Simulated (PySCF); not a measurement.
GaH3O, SMILES [OH][GaH2]. Atoms are numbered in the order given.

```xyz
5

Ga    -0.0052     0.3654     0.0000
H      1.3884     1.0748     0.0000
H     -1.4507     0.9877     0.0000
O      0.1217    -1.4403     0.0000
H     -0.7502    -1.8687     0.0000
```
Charge 0, spin multiplicity 1.

Geometry optimised at PBE-D3(BJ)/def2-TZVP.

Calculation: M06-2X/def2-TZVPD (PySCF).

Mulliken values depend strongly on the basis, most of all with diffuse functions as here. ESP charges are fitted to the potential on shells at 1.4 to 2.0 van der Waals radii. Atomic charges (e):

```json
[
 {"atom": "Ga1", "Mulliken": "0.71", "meta-Löwdin": "0.62", "ESP fit": "0.78", "IAO": "0.78"},
 {"atom": "H2", "Mulliken": "-0.20", "meta-Löwdin": "-0.09", "ESP fit": "-0.19", "IAO": "-0.16"},
 {"atom": "H3", "Mulliken": "-0.21", "meta-Löwdin": "-0.11", "ESP fit": "-0.23", "IAO": "-0.17"},
 {"atom": "O4", "Mulliken": "-0.63", "meta-Löwdin": "-0.75", "ESP fit": "-0.72", "IAO": "-0.79"},
 {"atom": "H5", "Mulliken": "0.33", "meta-Löwdin": "0.33", "ESP fit": "0.35", "IAO": "0.35"}
]
```
